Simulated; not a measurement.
Isolated molecules relaxed with PBE0-D4/def2-TZVP; ΔE leaves out vibrations. CCSD(T)/CBS adds triple-zeta CCSD(T) − MP2 to the extrapolated MP2 energy (def2 sets, frozen cores). This one scheme is used for every species. Functionals use def2-TZVPP. B3LYP here is the variant with VWN-RPA as its local correlation; programs differ in this. Each species was taken in one conformer, which may not be the lowest.

`C[SiH2]C(O)F` + HCl → `C[SiH2]C(F)Cl` + H₂O  (substitution at a C–O bond)

(1) Is it downhill or uphill in electronic energy at CCSD(T)/CBS, and by how much? (Estimate.)

(2) What do these levels give: B3LYP-D4, r2SCAN, HF/def2-TZVPP, CCSD(T)/def2-TZVPP, HF/CBS(def2), MP2/CBS(def2)? (Estimate.)

Largest T1 diagnostic among the species: 0.012.

Answers

(1) The program gave: Downhill: ΔE = -3.9 kJ/mol.

(2) The calculation gave: B3LYP-D4 2.0, r2SCAN 1.8, HF/def2-TZVPP 13.7, CCSD(T)/def2-TZVPP 3.1, HF/CBS(def2) 12.9, MP2/CBS(def2) -10.1 kJ/mol.

In def2-TZVPP, CCSD(T) changes the Hartree–Fock value by −10.6 kJ/mol (the triples alone add −2.5 kJ/mol) and MP2 changes it by −16.9 kJ/mol. The D4 term adds −4.1 kJ/mol with B3LYP and −2.1 kJ/mol with PBE0; it sums over pairs of atoms, weighted by their polarisabilities, and B3LYP, whose exchange is more repulsive, gets the larger term.

Wall-clock times of runs on species here (2 to 12 atoms): PBE0-D4/def2-TZVP vibrational analysis (2 runs), 0.8 to 1.5 s each on 2 threads; CCSD(T)/def2-TZVPP single point (4 runs), 0.25 s to 3.7 min each on 2 to 4 threads. They ran on Arm Neoverse V1 or Arm Neoverse V2 (where recorded). Some hosts were shared, and the program was a development build.
